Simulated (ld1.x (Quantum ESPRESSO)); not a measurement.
# An odd input for ld1.x (Quantum ESPRESSO) 7.5 (Th)

Command:

```bash
ld1.x < Th.in > Th.out
```

Input:

```
&input
   title='Th', zed=90., rel=2, dft='PBE', iswitch=3,
   config='[Rn] 5f0 6d2 7s1.75 7p0', rel_dist='average',
   nld=7, rlderiv=3.50, eminld=-4.0, emaxld=5.0, deld=0.02
 /
 &inputp
   pseudotype=2, tm=.true., lloc=0,
   nlcc=.false., new_core_ps=.true.,
   file_pseudopw='Th.UPF', file_wfcaegen='ae.wfc', file_wfcncgen='nc.wfc', file_beta='beta', file_chi='chi'
 /
4
6P  2  1   6.00   0.00  2.80  2.80  0.0
6D  3  2   2.00   0.00  3.10  3.10  0.0
5F  4  3   0.00   0.00  1.15  1.15  0.0
7S  1  0   1.75   0.00  3.20  3.20  0.0
 &test
   configts(1)='5f0 6p6 6d2 7s1.75 7p0'
 /
```

This is an input that runs to its end, with one change: new_core_ps set without nlcc.

**Question.** How does the run end?

**Answer.** The program runs through. The occupied levels of the test differ from the all-electron ones by at most 0.00000 Ry (unchanged input: 0.00000 Ry).

```
     2 1 0.5 6P   1( 2.00)       -2.24489       -2.24488       -0.00000
     2 1 1.5 6P   1( 4.00)       -1.66949       -1.66949        0.00000
     3 2 1.5 6D   1( 0.80)       -0.34703       -0.34703       -0.00000
     3 2 2.5 6D   1( 1.20)       -0.30754       -0.30754        0.00000
     1 0 0.5 7S   1( 1.75)       -0.41333       -0.41333        0.00000
     3 1 0.5 7P   1( 0.00)       -0.20356       -0.16193       -0.04163  !
     3 1 1.5 7P   1( 0.00)       -0.15345       -0.13538       -0.01807  !

     eps = 7.9E-15  iter = 25

     Etot =  -53072.970995 Ry,  -26536.485498 Ha, -722094.556485 eV
     Etotps =   -45.797695 Ry,     -22.898848 Ha,    -623.109386 eV

     Ekin =      12.790662 Ry,       6.395331 Ha,     174.025828 eV
     Encl =     -62.814143 Ry,     -31.407071 Ha,    -854.629950 eV
     Ehrt =      35.126386 Ry,      17.563193 Ha,     477.918832 eV
     Ecxc =      -6.287622 Ry,      -3.143811 Ha,     -85.547461 eV
     Epseu=     -24.612979 Ry,     -12.306489 Ha,    -334.876634 eV

     ---------------------- End of pseudopotential test ----------------------
```

Timing: of two timed runs behind this, the shorter took 1 s of wall time and the longer 4 s, on one thread (processor not recorded).
